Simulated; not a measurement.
Species: Sg1.5+. Configuration: [Rn] 5f14 7s2 6d(up 2.5, down 0) (fractional occupations, a model configuration). All-electron calculation, scalar-relativistic Kohn-Sham, r2SCAN, spin-polarised, spherical densities, finite nucleus; meta-GGA in the generalised Kohn-Sham scheme; Fermi nuclear charge, rms radius 5.97 fm (estimated from 0.836 A^(1/3) + 0.57 fm). Program: a radial shooting solver on a logarithmic mesh with Libxc functionals.

Normalised radial functions P(r) = r R(r), r in bohr:

```
   r/bohr * 5f down, o 7s up (the largest magnitude, 1.19, reaches the edge; | marks zero, & curves that meet)
0.0007585                             *o
 0.001036                             *o
 0.001416                             *o
 0.001934                             *o
 0.002642                             *o
 0.003609                             *o
 0.004931                             *o
 0.006737                             *o
 0.009203                             *o
  0.01257                             &
  0.01718                            o*
  0.02347                           o *
  0.03206                           o *
   0.0438                            o|*
  0.05983                             |o *
  0.08174                             |  o  *
   0.1117                             | o       *
   0.1526                           o |             *
   0.2084                         o   |             *
   0.2847                             o      *
    0.389                     *       |     o
   0.5314       *                     | o
    0.726  *                    o     |
   0.9918       *             o       |
    1.355                *            | o
    1.851                        *    |            o
    2.529                           * |               o
    3.455                             *          o
     4.72                             *   o
    6.448                             *o
    8.809                             &
```

5f down: eigenvalue -44.692 eV, 1 radial node at r = 0.332 bohr, <r> = 0.856 bohr, 90 % of the charge inside 1.32 bohr. 7s up: eigenvalue -19.128 eV, 6 radial nodes at r = 0.0116, 0.0496, 0.129, 0.278, 0.574, 1.28 bohr, <r> = 2.66 bohr, 90 % of the charge inside 3.81 bohr.

The calculation behind this needed 0.34 s of wall time on one thread (processor not recorded).
